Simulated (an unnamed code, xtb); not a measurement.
One start relaxed at several levels (xtb for GFN2-xTB, else the unnamed code in def2-TZVP; the unnamed code runs restricted): ClH5O2Si2 (intended: SMILES O[Si](O)([SiH3])Cl), torsions set: H6-O1-Si2-Cl5 = -60 deg, Cl5-Si2-O3-H7 = 180 deg, Cl5-Si2-Si4-H8 = 0 deg.

```xyz
10

O      0.3076     0.9136     1.7192
Si    -0.5329     0.3198     0.3456
O     -0.8645     1.6171    -0.7287
Si     0.7210    -1.2107    -0.6923
Cl    -2.3316    -0.5595     0.9588
H     -0.3077     1.5762     2.1231
H      0.0258     1.9768    -0.9708
H      0.0038    -2.4940    -0.7133
H      1.9930    -1.3685     0.0282
H      0.9856    -0.7705    -2.0699
```
Charge 0, spin multiplicity 1.

Saddle points are followed down their imaginary modes. Bonds are judged by distance (1.2 times the sum of covalent radii, 1.32 for bridging hydrogen, 1.5 where pieces are held stiffly; atoms across a flat four-ring of two O, N, S or halogen bridges, and doubly bridged s-block atoms, are not joined).

```csv
level,first stationary point,lowering from it (kcal/mol),final structure,point group,Cl–Si bonds (Å),O–Si bonds (Å),Si–Si bonds (Å),lowest mode (cm⁻¹),"rough cost (core-s, shared machine)"
GFN2-xTB,probably a shallow saddle point (23i cm⁻¹; another run reaches a lower structure with the same bonds),0.0,same bonds,C1,2.023,1.630 to 1.634,2.293,6,-
PBE,minimum,0.0,same bonds,C1,2.071,1.655 to 1.659,2.345,89,300
PBE0,minimum,0.0,same bonds,C1,(withheld),(withheld),(withheld),91,500
```

Q: Estimate the withheld PBE0 entries.

A: 
- PBE0, Cl–Si bonds (Å): 2.055
- PBE0, O–Si bonds (Å): 1.636 to 1.639
- PBE0, Si–Si bonds (Å): 2.335

GFN2-xTB: Another start of this set ends 1.54 kcal/mol lower at this level (same bonds; that end against this one: another conformation, Cl–Si–O–H torsions 52/69° against 45/175°; C1).
PBE: Another start of this set ends 1.01 kcal/mol lower at this level (same bonds; that end against this one: another conformation, Cl–Si–O–H torsions 29/68° against 49/176°; C1).
PBE0: Another start of this set ends 1.05 kcal/mol lower at this level (same bonds; that end against this one: another conformation, Cl–Si–O–H torsions 29/68° against 48/175°; C1).
